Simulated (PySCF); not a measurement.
**Finite-field polarisability of Li- (lithium, charge -1)**

[He] 2s2, closed-shell 1S. All numbers are calculated (PySCF 2.14, no relativity, point nucleus, in aug-cc-pV5Z (7s6p5d4f3g2h, 127 functions)). Frozen: 1s2. Energy changes in a uniform field (μhartree):

```tsv
axis	F (au)	HF	MP2	CCSD	CCSD(T)
x	0.00042	-97.947	-90.091	-71.713	-71.713
x	0.00084	-392.138	-362.172	-289.334	-289.334
```

(1) Derive α along x at CCSD(T) from the two fields.

(2) And the mean polarisability at each level?

The polarisability of an anion needs two sets of diffuse s and p functions; this basis lacks them, so these values show the method and not the converged property.

Answers

(1) With ΔE = −αF²/2 − γF⁴/24, α = −(16 ΔE(F) − ΔE(2F))/(6F²) = 810.7 bohr³.

(2) HF 1110, MP2 1020, CCSD 810.7, CCSD(T) 810.7 bohr³.

Cost: the PySCF run behind this took 36 s on 2 threads of Intel Xeon 6975P-C. The host was shared, so the time is rough. Work shared with other runs, such as the integrals, isn't counted.
